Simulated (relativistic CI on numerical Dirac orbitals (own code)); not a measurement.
Calculated at this level of theory: Dirac-Coulomb-Breit CI, KLI orbitals optimised for each configuration, model QED (radiative potential, 1s self-energy scaled to tabulated hydrogen-like ionisation energies), unscaled Slater integrals (own radial code, finite nucleus).

Configurations in the expansion (outside the closed core [Ar]): 3d10 4s, 3d10 4p, 3d10 4d, 3d10 4f, 3d10 5s, 3d10 5p, 3d10 5d, 3d10 5f, 3d10 5g, 3d9 4s2, 3d10 6s, 3d10 6p, 3d10 6d, 3d9 4s 4p, 3d10 6f, 3d10 7s, 3d9 4s 4d, 3d9 4s 4f, 3d10 8s, 3d9 4s 5s, 3d9 4s 5p, 3d9 4s 5d, 3d9 4s 5f. Double excitations out of closed p, d and f shells are left out; levels of such configurations are missing from the list, as are those of other unlisted configurations, and high levels can miss mixing partners.

At this charge energies of transitions that change n are usually good to better than 1 %, and those within a shell (Δn = 0) to a few per cent.

Outline of the computed level scheme of Fm LXXII. Lowest level of each configuration: 3d10 4s 2S_1/2 at 0.00 eV; 3d10 4p 2P°_1/2 at 171.20 eV; 3d10 4d 2D_3/2 at 922.69 eV; 3d10 4f 2F°_5/2 at 1272.19 eV; 3d10 5s 2S_1/2 at 2329.80 eV; 3d10 5p 2P°_1/2 at 2413.91 eV; 3d10 5d 2D_3/2 at 2774.26 eV; 3d10 5f 2F°_5/2 at 2935.72 eV; 3d10 5g 2G_7/2 at 3014.89 eV.

Some strong electric-dipole decays among the lowest 16 levels: 3d10 5g 2G_9/2 → 3d10 4f 2F°_7/2 (1.3e+14 s⁻¹); 3d10 5g 2G_7/2 → 3d10 4f 2F°_5/2 (1.2e+14 s⁻¹); 3d10 5f 2F°_7/2 → 3d10 4d 2D_5/2 (7.1e+13 s⁻¹); 3d10 5f 2F°_5/2 → 3d10 4d 2D_3/2 (6.6e+13 s⁻¹); 3d10 5s 2S_1/2 → 3d10 4p 2P°_3/2 (4.6e+13 s⁻¹); 3d10 5d 2D_5/2 → 3d10 4p 2P°_3/2 (3.5e+13 s⁻¹); 3d10 5p 2P°_1/2 → 3d10 4s 2S_1/2 (3.1e+13 s⁻¹); 3d10 5p 2P°_1/2 → 3d10 4d 2D_3/2 (2.5e+13 s⁻¹).

LS names give the leading component of a level, which can be under half, so a name can repeat, a term be missing and a line seem to break the LS rules.

The calculation behind this took 1.1 s of wall time on one thread of Intel Xeon 6975P-C (Granite Rapids). The host was shared with other jobs, which can slow a run.
